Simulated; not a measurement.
Reactions of `[NH2][Al]([Cl])[Cl]`.

Calculated with an electronic-structure code (gas phase, PBE0-D4/def2-TZVP geometries, no zero-point term in ΔE). CCSD(T)/CBS is the MP2 limit (def2-TZVPP, def2-QZVPP) plus CCSD(T) − MP2 in def2-TZVPP, frozen cores. This one scheme is used for every species, atoms too. DFT in def2-TZVPP. No spin–orbit coupling; open shells (•) take unrestricted orbitals. Spin–orbit coupling would lower the free atoms: a little for Cl. Bonds to Se are less sure, by a few kJ/mol each and by 10 to 20 or more in all where they break to atoms, as the def2 sets lack core-valence functions. Scalar relativity is left out up to krypton. Each species was taken in one conformer, which may not be the lowest.

```
                                                      reaction  CCSD(T)/CBS(def2) (kcal/mol)
                `[NH2][Al]([Cl])[Cl]` → `[NH2][Al][Cl]`• + Cl•                         121.6
`[NH2][Al]([Cl])[Cl]` + `C[SeH]` → `C[Se][Al]([Cl])[Cl]` + NH₃                          -5.9
   `[NH2][Al]([Cl])[Cl]` + CH₃OH → `C[O][Al]([NH2])[Cl]` + HCl                           7.1
     `[NH2][Al]([Cl])[Cl]` + H₂S → `[NH2][Al]([SH])[Cl]` + HCl                             ?
```

Task: Fill in the missing values. (An estimate is asked.)

Result: the program gave: `[NH2][Al]([Cl])[Cl]` + H₂S → `[NH2][Al]([SH])[Cl]` + HCl: +12.1 kcal/mol.

Largest T1 diagnostic: 0.012, for `[NH2][Al][Cl]`•.

Wall-clock times of runs on species here (2 to 10 atoms): PBE0-D4/def2-TZVPP single point (10 runs), 0.2 to 4.6 s each; PBE0-D4/def2-TZVP relaxation (10 runs), 0.6 to 34 s each; MP2/def2-QZVPP single point (6 runs), 6.5 to 23 s each; PBE0-D4/def2-TZVP vibrational analysis (10 runs), 1.5 s to 2.9 min each. They ran on 2 to 4 threads of AMD EPYC 7R13 or Arm Neoverse V1 (where recorded). Some hosts were shared with other jobs. The program was a development build.
